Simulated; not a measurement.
Program: an electronic-structure code.

Input file:

```yaml
crystal:
  periodic: [false, false, false]
  atoms:
    - { symbol: Sn, position_ang: [0.417735, 0.0, -0.104372] }
    - { symbol: Cl, position_ang: [0.552303, 0.0, 2.266358] }
    - { symbol: H, position_ang: [2.045401, 0.0, -0.656449] }
    - { symbol: H, position_ang: [-0.43166, 1.432721, -0.524665] }
    - { symbol: H, position_ang: [-0.43166, -1.432721, -0.524665] }
    - { symbol: H, position_ang: [-3.123487, 0.0, 1.168624] }
    - { symbol: H, position_ang: [-2.58443, 0.0, 1.69297] }
basis:
  gaussian: { orbitals: def2-mTZVP }
hamiltonian:
  xc: pbe
  dispersion: d4
neb:
  order_check: false
  images: 7
  f_tol: 0.03
  max_iterations: 8
  final_atoms:
    - { symbol: Sn, position_ang: [-0.17964367, 6.0e-08, -0.63138698] }
    - { symbol: Cl, position_ang: [-1.36847864, 7.6e-07, 3.82758208] }
    - { symbol: H, position_ang: [1.50329701, -6.7e-07, -0.28179396] }
    - { symbol: H, position_ang: [-0.62939841, 1.41567179, -1.49488298] }
    - { symbol: H, position_ang: [-0.62939919, -1.41567121, -1.49488366] }
    - { symbol: H, position_ang: [-1.03758167, -7.3e-07, 0.87732648] }
  initial_path: idpp
```

Run as:

```bash
$ dft run input.yaml --threads 1 --pin off --max-ram 2048MiB --backend cpu --events-out ev --progress --plain --runs-dir out
```

Q: What does the program answer?

A: The input was rejected before any iteration.

```
Error: invalid value for `neb.final_atoms`: lists 6 atoms but crystal.atoms has 7 — the final endpoint must contain the same atoms in the same order
```

Timing: the PBE-D4/def2-mTZVP path search behind this (7 atoms in its input) lasted 0.05 s of wall time on one thread of AMD EPYC 7R43 (Zen 3). The host was shared, so the time is rough. The program was a development build.
